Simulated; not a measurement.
Species: Np80+. Configuration: [Ne] 3s2 3p1 (the NIST ground configuration). Method: scalar-relativistic Kohn-Sham, PBE, spin-polarised, spherical densities, point nucleus; open shells are filled with parallel spins first (spin-orbit coupling, left out, can overturn this in heavy ions); computed with a radial shooting solver on a logarithmic mesh with Libxc functionals. Some entries of the table are withheld. Estimate them.

orbital,occ.,eigenvalue (hartree),r(max) (bohr),<r> (bohr)
1s up,1,-4671.097,0.007950,0.01341
1s down,1,-4670.901,0.007950,0.01341
2s up,1,-1098.820,0.04718,0.05573
2s down,1,-1098.665,0.04718,0.05572
2p up,3,(1),(2),0.05191
2p down,3,(3),(4),0.05191
3s up,1,-446.3450,(5),0.1354
3s down,1,-445.5773,(6),0.1355
3p up,1,-405.6349,0.1295,0.1368
3p down,0,-404.8788,0.1295,0.1368

Answer. 
(1) 2p up eigenvalue (hartree): -957.6451
(2) 2p up r(max) (bohr): 0.04036
(3) 2p down eigenvalue (hartree): -957.4336
(4) 2p down r(max) (bohr): 0.04037
(5) 3s up r(max) (bohr): 0.1284
(6) 3s down r(max) (bohr): 0.1284

Time and hardware: the run behind this took 0.16 s on one thread of Intel Xeon Platinum 8488C. The host was shared with other jobs.
